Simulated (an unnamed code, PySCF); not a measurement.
Molecule: CCl$_{2}$, net charge 0, triplet state. SMILES: [C](Cl)Cl
Structure (B3LYP-D3(BJ)/def2-TZVP (unnamed code) minimum search):
```xyz
3

C      0.0044    -0.0137    -0.6156
Cl     1.5088     0.0245     0.1190
Cl    -1.5103    -0.0197     0.0982
```
Charge 0, spin multiplicity 3.

Property: vertical electron affinity (to the doublet state of charge -1; a negative value means that the extra electron is unbound and the number depends on the basis; each state is the SCF solution reached for its spin), in eV. Cores are frozen in MP2, double hybrids, RPA and coupled cluster. Open shells: UHF or UKS. Spin-orbit coupling is left out. Non-relativistic. Rows without aug- sets lack part of the diffuse shells that anions need, so they hang on the basis. Basis-set limits of correlation are two-point, X^-3; Hartree-Fock from the larger set. The bracket is a focal-point correction in the basis named.

```tsv
level	program	vertical electron affinity (eV)	minus last row
HF/aug-cc-pV(T+d)Z	unnamed code	0.01	-1.47
M06-2X/def2-TZVPD	PySCF	1.36	-0.12
wB97X-V/def2-TZVPD	unnamed code	1.36	-0.12
RI-MP2/aug-cc-pV(T+d)Z	unnamed code	1.40	-0.08
CCSD(T)/aug-cc-pV(D+d)Z	unnamed code	1.17	-0.31
RI-MP2/CBS(aug-cc-pV(T+d)Z,aug-cc-pV(Q+d)Z)+[CCSD(T)-MP2]/aug-cc-pV(D+d)Z	unnamed code	1.50	0.02
RI-MP2/CBS(aug-cc-pV(T+d)Z,aug-cc-pV(Q+d)Z)+[CCSD(T)-MP2]/aug-cc-pV(T+d)Z	unnamed code	1.48	0.00
```
